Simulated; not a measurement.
A nudged elastic band was laid between two geometries of C2H10OSi2 (15 atoms, charge 0, multiplicity 1).

These are results of an electronic-structure code, RKS PBE0-D4/6-31G, not measurements.

| Item | Value |
| --- | --- |
| movable images | 7 |
| climbing image | yes |
| spring | 5.0 eV/Å² |
| optimiser | quadratic models (default) |
| start path | IDPP |
| force threshold | 0.05 eV/Å |
| iteration limit | 22 |
| end points | relaxed |

Initial state:

```xyz
15
Properties=species:S:1:pos:R:3
C -2.192 0.576 1.272
Si -0.720 1.321 0.332
O 0.734 0.400 0.580
C 0.911 -0.961 0.121
Si 1.982 -0.943 -1.483
H -1.991 0.552 2.347
H -2.405 -0.445 0.939
H -3.089 1.182 1.099
H -0.378 2.688 0.840
H -1.052 1.375 -1.142
H 1.434 -1.508 0.913
H -0.044 -1.478 -0.054
H 3.334 -0.365 -1.183
H 2.153 -2.341 -2.026
H 1.302 -0.101 -2.527
```

Final state:

```xyz
15
Properties=species:S:1:pos:R:3
C -2.253 0.101 1.292
Si -1.129 1.043 0.084
O 0.553 0.750 0.410
C 1.187 -0.543 0.257
Si 2.177 -0.557 -1.398
H -2.059 0.414 2.323
H -2.094 -0.980 1.225
H -3.304 0.303 1.059
H -1.279 2.525 0.236
H -1.464 0.623 -1.329
H 1.870 -0.675 1.103
H 0.467 -1.374 0.289
H 2.816 -1.905 -1.626
H 1.242 -0.267 -2.539
H 3.249 0.492 -1.357
```

(1) Which bonds break or form, and what moves?

(2) What energy profile does the band end with?

(3) What is the geometry of the highest image?

(4) What are the harmonic wavenumbers there?

Results:

(1) No bond is made or broken. The dihedral O3–C4–Si5–H13 goes from 62 to -178°. The two ends are copies of one structure, up to a mirror image or an exchange of like atoms.

(2) The run converged. The highest image is number 4 of 0 to 8, 0.060 eV above the ends, which have the same energy within 2 meV. A vibrational analysis at the climbing image gives one clearly imaginary mode, 119i cm⁻¹: a first-order saddle point. Limits of this set-up: no polarisation functions.

| image | path coordinate (Å) | energy (eV) | dihedral O3–C4–Si5–H13 (°) |
| --- | --- | --- | --- |
| 0 | 0.00 | 0.000 | 62 |
| 1 | 0.58 | 0.008 | 74 |
| 2 | 1.16 | 0.030 | 88 |
| 3 | 1.74 | 0.053 | 104 |
| 4 | 2.32 | 0.060 | 119 |
| 5 | 3.12 | 0.047 | 140 |
| 6 | 3.92 | 0.019 | 160 |
| 7 | 4.72 | 0.001 | 177 |
| 8 | 5.52 | 0.000 | -178 |

(3) 
```xyz
15
Properties=species:S:1:pos:R:3
C -2.249 0.165 1.141
Si -0.923 1.167 0.221
O 0.684 0.696 0.686
C 1.255 -0.592 0.374
Si 1.922 -0.690 -1.454
H -2.155 0.303 2.222
H -2.171 -0.905 0.922
H -3.246 0.500 0.834
H -0.998 2.622 0.568
H -1.100 0.971 -1.269
H 2.096 -0.729 1.059
H 0.546 -1.411 0.565
H 3.402 -0.965 -1.455
H 1.251 -1.795 -2.230
H 1.667 0.613 -2.156
```

(4) 119i, 40, 83, 130, 155, 259, 296, 500, 515, 553, 655, 692, 718, 725, 792, 875, 885, 915, 922, 930, 935, 951, 1087, 1268, 1332, 1364, 1502, 1509, 1525, 2132, 2158, 2179, 2203, 2219, 3039, 3077, 3141, 3174, 3187 cm⁻¹.

Run time: 15 min on 1 thread of Intel(R) Xeon(R) Processor @ 2.50GHz (Skylake/Cascade Lake) (shared host), peak memory 0.19 GiB.
